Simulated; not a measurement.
(1) Predict a relaxed structure of BiC₈⁺, charge 1, singlet, at PBE-D4/def2-SVP.

Answers

(1) 
```xyz
9

Bi   -2.911   -4.993    0.795
C    -1.247   -2.144    0.340
C     2.627    4.524   -0.712
C     0.044    0.069   -0.014
C     0.685    1.170   -0.188
C    -1.897   -3.257    0.517
C    -0.603   -1.041    0.164
C     1.329    2.281   -0.364
C     1.973    3.391   -0.538
```
Point group C∞v (tolerance 0.1 Å). This is one stationary point.

In the def2 sets Bi takes a core potential; there is no spin–orbit coupling. The restricted singlet is unstable towards broken spin symmetry at other levels; at PBE-D4/def2-SVP this wasn't settled. The structure comes from a short search, and lower isomers may exist.

Time and hardware: the PBE-D4/def2-SVP relaxation behind this (9 atoms in its input) took 4 s (wall time) on 4 threads of Arm Neoverse V2. The host was shared with other jobs. The program was a development build.
